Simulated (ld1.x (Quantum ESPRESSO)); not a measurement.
## Cutoff test, berkelium (Bk), ultrasoft

```json
{
  "Element": "Bk (Z = 97)",
  "Generator": "ld1.x (Quantum ESPRESSO) 7.5",
  "Type": "ultrasoft",
  "Functional": "LDA (PZ)",
  "Relativity": "scalar-relativistic",
  "Frozen core": "[Xe] 4f14 5d10",
  "Valence charge": "19",
  "Reference configuration": "5f9 6s2 6p6 6d0 7s2 7p0",
  "Partial waves": "6s (bound): rcut 2.00, rcutus 2.20 bohr; 7s (bound): rcut 2.00, rcutus 2.20 bohr; 6p (bound): rcut 2.20, rcutus 2.60 bohr; 7p (bound, empty): rcut 2.20, rcutus 2.60 bohr; 6d (bound, empty): rcut 3.70, rcutus 4.70 bohr; 6d channel at 4.45 Ry: rcut 3.70, rcutus 4.70 bohr; 5f (bound): rcut 0.90, rcutus 1.10 bohr; 5f channel at 0.9 Ry: rcut 0.90, rcutus 1.10 bohr",
  "Local potential": "all-electron potential smoothed inside 2.90 bohr (lloc = -1)",
  "Core correction": "none",
  "Augmentation charge": "PSQ, inside the norm-conserving radii"
}
```

The pseudo-atom Hamiltonian at the reference potential is diagonalised in spherical Bessel functions j_l(qr) that vanish at 20 bohr, with q² up to the cutoff. All-electron valence levels (Ry): 6s -4.0216, 7s -0.3045, 6p -1.7585, 7p -0.0701, 6d -0.0794, 5f -0.2744.

**Question.** How do the lowest levels (Ry) of each channel move with the cutoff, and are there ghosts?

**Answer.**

```
cutoff (Ry)     s #1     s #2     p #1     p #2    p #3     d #1    d #2     f #1  Σ f·Δε (mRy)
          8  -4.0060  -0.2775  -1.7436  -0.0590  0.0612  -0.0794  0.0615   0.1003        3547.9
         21  -4.0215  -0.3044  -1.7584  -0.0699  0.0568  -0.0794  0.0605   0.1003        3373.9
         50  -4.0216  -0.3045  -1.7585  -0.0699  0.0567  -0.0794  0.0605   0.1001        3371.3
         90  -4.0216  -0.3045  -1.7585  -0.0699  0.0567  -0.0794  0.0605  -0.2456         260.4
        180  -4.0216  -0.3045  -1.7585  -0.0700  0.0567  -0.0794  0.0605  -0.2742           2.7
        350  -4.0216  -0.3045  -1.7585  -0.0700  0.0567  -0.0794  0.0605  -0.2745           0.1
        400  -4.0216  -0.3045  -1.7585  -0.0700  0.0567  -0.0794  0.0605  -0.2745           0.0
```

Result: no extra level below or beside the all-electron valence levels (s, p, d, f tested); 10 mRy is reached at 160 Ry and 1 mRy at 260 Ry.

Timing: the run behind this took 3.2 s on one thread (processor not recorded).
